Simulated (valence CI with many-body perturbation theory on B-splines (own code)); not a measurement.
**Rn4+: what the settings do**

Computed by configuration interaction combined with many-body perturbation theory (CI+MBPT): four valence electrons over a frozen Dirac-Fock core [Xe] 4f14 5d10, radial functions for each j: 6 s, 6 p, 5 d, 3 f, 1 g, with the one-electron correlation potential Σ1, the two-electron term Σ2, the three-electron term Σ3, Breit, model QED; selected CI, second order for the rest, scaled by the run's own slope (own B-spline code, finite nucleus).

No measured spectrum was set against this ion. As an estimate, levels hold to about 250 cm⁻¹ or 0.2 % of their energy and the worst to 1 %, as in measured heavy ions of charge 2 to 7; those with d or f electrons hold less well.

The reference run has the lowest level (6s^2 6p1/2^2) J=0 and an ionisation energy of 53.3208 eV. Its largest variational space holds 10000 state functions.

Levels are named by their leading jj configuration (3d3/2^4 stands for four electrons in 3d with j = 3/2), which in mixed levels can hold well under half, so a name can repeat and another be missing. Letters in brackets count levels of one name in rising energy.

Changed runs:
A. scale of Σ2 1 → 0.8; box radius (bohr) 15.75 → 27.59
B. QED terms on → off
C. size limit of the variational space 10000 → 3000
D. correlating orbitals by l 3 3 3 2 1 → 2 2 1 1 0; natural orbitals for correlation on → off (bad on purpose)

Excitation energies of the reference run in cm⁻¹, and shifts in cm⁻¹:

```
                     Level  Reference        A        B         C        D
    (6s^2 6p1/2 6p3/2) J=1      34399     -127      -31      -1.4     -274
    (6s^2 6p1/2 6p3/2) J=2      39893      -68      -30      -1.9     -2.0
        (6s^2 6p3/2^2) J=2      79136     -196      -57      -2.2     -139
        (6s^2 6p3/2^2) J=0      93351      -76      -53      -0.2     +527
    (6s 6p1/2^2 6p3/2) J=2     133554     -938     +579      +2.9    -1052
    (6s 6p1/2^2 6p3/2) J=1     150839     -381     +511      -0.2     -120
(6s 6p1/2 6p3/2^2) J=2 [a]     164499     -901     +431      +4.1     -854
    (6s^2 6p1/2 6d3/2) J=2     167529     -164      +55      +4.7      -95
    (6s 6p1/2 6p3/2^2) J=3     172870     -594     +309      +2.2     -331
    (6s^2 6p1/2 6d3/2) J=1     183031     +738     +127         0     +361
    (6s^2 6p1/2 6d5/2) J=2     185040     +196     +182      +4.6      +65
    (6s^2 6p1/2 6d5/2) J=3     185128     -9.1     +221      +2.2     +162
    Ionisation energy (eV)    53.3208  +0.0648  -0.0058  +3.1e-05  -0.0910
```

Run times: 5 timed runs behind this needed 66 to 88 s of wall time each (median 79 s), on one thread of Arm Neoverse V2. The hosts were shared, so the times are rough.
